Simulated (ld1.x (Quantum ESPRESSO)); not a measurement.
## plutonium: what ld1.x (Quantum ESPRESSO) 7.5 does with a changed input

Command:

```bash
ld1.x < Pu.in > Pu.out
```

Input:

```
&input
   title='Pu', zed=94., rel=1, dft='PBESOL', iswitch=3, isic=1,
   config='[Rn] 5f6 6d0 7s1.75 7p0',
   nld=4, rlderiv=2.85, eminld=-6.0, emaxld=5.0, deld=0.02
 /
 &inputp
   pseudotype=3, lpaw=.true., tm=.true., lloc=-1, rcloc=2.20,
   nlcc=.true., new_core_ps=.true., rcore=1.20,
   which_augfun='BESSEL', rmatch_augfun=1.25,
   file_pseudopw='Pu.UPF', file_wfcaegen='ae.wfc', file_wfcncgen='nc.wfc', file_beta='beta', file_chi='chi', file_wfcusgen='us.wfc'
 /
8
6S  1  0   2.00   0.00  1.80  2.20  0.0
7S  2  0   1.75   0.00  1.80  2.20  0.0
6P  2  1   6.00   0.00  2.30  2.55  0.0
7P  3  1   0.00   0.00  2.30  2.55  0.0
6D  3  2   0.00   0.00  1.95  2.60  0.0
6D  3  2   0.00   3.40  1.95  2.60  0.0
5F  4  3   6.00   0.00  1.50  1.80  0.0
5F  4  3   0.00   1.20  1.50  1.80  0.0
 &test
   configts(1)='5f6 6s2 6p6 6d0 7s1.75 7p0'
 /
```

Output:

```
Program LD1 v.7.5

 %%%%%%%%%%%%%%%%%%%%%%%%%%%%%%%%%%%%%%%%%%%%%%%%%%%%%%%%%%%%%%%%%%%%%%%%%%%%%%
     Error in routine ld1_readin (1):
     SIC available with all-electron only
 %%%%%%%%%%%%%%%%%%%%%%%%%%%%%%%%%%%%%%%%%%%%%%%%%%%%%%%%%%%%%%%%%%%%%%%%%%%%%%

     stopping ...
```

Problem. This input was made by a single change from one that runs to its end. What was changed?

Solution. The change: self-interaction correction asked for in a generation. The program refuses the input: "ld1_readin: SIC available with all-electron only".
